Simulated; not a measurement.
Species: Br4+. Configuration: [Ar] 3d10 4s2 5p1 (not the ground configuration).

Calculated with a radial shooting solver on a logarithmic mesh with Libxc functionals: scalar-relativistic Kohn-Sham, HCTH/407, spin-polarised, spherical densities, point nucleus; open shells are filled with parallel spins first.

Energy parts (eV):
part                       energy
total                  -70824.839
kinetic                 72352.684
electron-nucleus      -168889.471
Hartree                 28218.226
exchange-correlation    -2506.277

Orbitals (lengths in bohr, moments of r in powers of bohr; <r^-3> diverges for s and p1/2; r(90%) holds 90 % of the orbital's charge):
| orbital | occ. | eigenvalue (eV) | <r^4> | <r^2> | r(90%) | <r^-3> |
|---|---|---|---|---|---|---|
| 1s up | 1 | -13376.71 | 0.00001564 | 0.002464 | 0.0765 | - |
| 1s down | 1 | -13376.67 | 0.00001564 | 0.002464 | 0.0765 | - |
| 2s up | 1 | -1798.671 | 0.003099 | 0.04235 | 0.293 | - |
| 2s down | 1 | -1798.653 | 0.003099 | 0.04235 | 0.293 | - |
| 2p up | 3 | -1595.547 | 0.002243 | 0.03346 | 0.270 | 1358 |
| 2p down | 3 | -1595.516 | 0.002243 | 0.03346 | 0.270 | 1358 |
| 3s up | 1 | -301.4631 | 0.1914 | 0.3478 | 0.818 | - |
| 3s down | 1 | -301.4322 | 0.1912 | 0.3477 | 0.818 | - |
| 3p up | 3 | -236.9864 | 0.2289 | 0.3689 | 0.856 | 198.4 |
| 3p down | 3 | -236.9458 | 0.2285 | 0.3686 | 0.856 | 198.4 |
| 3d up | 5 | -129.9555 | 0.3597 | 0.4143 | 0.951 | 23.80 |
| 3d down | 5 | -129.8913 | 0.3582 | 0.4135 | 0.950 | 23.82 |
| 4s up | 1 | -72.6631 | 8.720 | 2.422 | 2.12 | - |
| 4s down | 1 | -72.4816 | 8.871 | 2.454 | 2.14 | - |
| 5p up | 1 | -26.3987 | 248.8 | 13.51 | 4.85 | 7.002 |

The highest occupied level is 5p up at -26.399 eV. The density falls to 0.001 e/bohr^3 at r = 4.41 bohr. Spin moment in Bohr magnetons: 1.

Empty levels of this run are not shown, since the potential may be unsettled where no density lies.

Time and hardware: the run behind this needed 0.39 s on one thread of Arm Neoverse V2. The host was shared, so the time is rough.
